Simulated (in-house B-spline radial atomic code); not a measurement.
Removing one electron from Rn LXIX (Rn68+)

Closed shell [Ne] 3s2 3p6. Computed with a B-spline radial code for spherical atoms: Koopmans values of Dirac-Hartree-Fock plus a diagonal self-energy, in second order or with its direct term screened (direct RPA, with the hole-particle interaction, or full time-dependent Hartree-Fock), linearised in energy; no-pair Dirac-Coulomb Hamiltonian, finite nucleus. Shifts add to the Koopmans value (the ΔSCF shift is orbital relaxation alone); the final value takes TDHF screening with Breit and QED.

Command:
```bash
python run_mb.py task.json out
```
Settings (nuclear radius in fm, box in bohr, cutoff in hartree):
```
basis_form          2
Z                   86
core_configuration  [Ne] 3s2 3p6
rms_radius          5.6915
mass_number         222
speed_of_light      137.036
box_radius          2.054
lmax                7
intervals           55
virtual_cutoff      29584.0
```

Cost of the run: 7.1 s on 1 thread of Arm Neoverse V1 (shared host).

Energies in eV:

| subshell | Koopmans | ΔSCF shift | second order | direct RPA | hole-particle | TDHF | Breit + QED | final |
| --- | --- | --- | --- | --- | --- | --- | --- | --- |
| 3p3/2 | 8273.98 | -1.087 | ? | ? | ? | ? | ? | ? |

(1) What does the self-energy do to 3p3/2?

Answers

(1) It shifts the removal energy by 2.036 eV in second order, 1.585 with direct RPA, 1.806 with the hole-particle term and 1.899 with TDHF screening (quasi-particle weight 0.996); Breit and QED add -11.063 eV. The final value is 8264.81 eV, against 8260 ± 50 eV (NIST, tabulated theory).
